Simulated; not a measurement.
Consider the ligand exchange at the Si–C bond: `BC[SiH2]S[SiH3]` + `BO` → `BO[SiH2]S[SiH3]` + `BC`.

Gas-phase electronic energies from the program, PBE0-D4/def2-TZVP geometries. CCSD(T)/CBS adds triple-zeta CCSD(T) − MP2 to the extrapolated MP2 energy (def2 sets, frozen cores). This one scheme is used for every species. Functionals use def2-TZVPP. One conformer a species, not always the lowest.

```json
{"level": "r2SCAN-D4", "ΔE (kJ/mol)": "-71.2"}
{"level": "ωB97M-V", "ΔE (kJ/mol)": "-71.5"}
{"level": "B2PLYP", "ΔE (kJ/mol)": "-82.1"}
{"level": "PBE", "ΔE (kJ/mol)": "-62.1"}
{"level": "HF/def2-TZVPP", "ΔE (kJ/mol)": "-109.0"}
{"level": "MP2/def2-TZVPP", "ΔE (kJ/mol)": "-70.4"}
{"level": "CCSD(T)/def2-TZVPP", "ΔE (kJ/mol)": "-72.1"}
{"level": "MP2/CBS(def2)", "ΔE (kJ/mol)": "-71.8"}
```

Problem. What does CCSD(T)/CBS give? (Estimate.)

Solution. The program gave: -73.5 kJ/mol. The listed levels differ from it by 2.3, 2.0, -8.6, 11.4, -35.5, 3.1, 1.4, 1.7 kJ/mol.

Largest T1 diagnostic among the species: 0.014.

The D4 term adds +8.0 kJ/mol with B3LYP and +4.3 kJ/mol with PBE0; it sums over pairs of atoms, weighted by their polarisabilities, and B3LYP, whose exchange is more repulsive, gets the larger term. From PBE to PBE0 (25 % exact exchange), in def2-TZVPP and without D4, ΔE moves by −4.9 kJ/mol. In def2-TZVPP, CCSD(T) changes the Hartree–Fock value by +37.0 kJ/mol (the triples alone add +5.6 kJ/mol) and MP2 changes it by +38.6 kJ/mol.

B3LYP here is the variant with VWN-RPA as its local correlation; programs differ in this.

CCSD(T)/CBS has its own doubt, a few kJ/mol and more with outer-core shells, so smaller differences from it don't rank the levels.

Wall times of runs on species here (5 to 14 atoms): B97M-V/def2-TZVPP single point (2 runs), 2.5 to 3.1 s each on 2 threads; r2SCAN-D4/def2-TZVPP single point (4 runs), 1.5 to 8.5 s each on 2 to 4 threads; PBE0-D4/def2-TZVP vibrational analysis (2 runs), 13 to 38 s each on 2 threads; CCSD(T)/def2-TZVPP single point (4 runs), 2.5 s to 17 min each on 2 to 4 threads. The processor was Arm Neoverse V1 (where recorded). Some hosts were shared with other jobs. The program was a development build.
